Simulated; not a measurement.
Problem. The oganesson ion Og8+ is in [Rn] 5f14 6d10. Method: scalar-relativistic Kohn-Sham, LDA (Slater exchange, Perdew-Wang correlation), spin-polarised, spherical densities, finite nucleus; Fermi nuclear charge, rms radius of each element as measured or else 0.836 A^(1/3) + 0.57 fm; computed with a radial shooting solver on a logarithmic mesh with Libxc functionals. Open shells are filled with parallel spins first. One electron is removed from 6s, 5f, 6d, 6p in turn, with full relaxation. Which removal costs least, and what does each cost?

Solution. 6d 137.38 eV; 6p 216.92 eV; 5f 265.31 eV; 6s 329.22 eV. The 6d electron leaves first.

Cost: 5 timed runs behind this needed 0.35 to 0.41 s of wall time each (median 0.4 s), on one thread (processor not recorded).
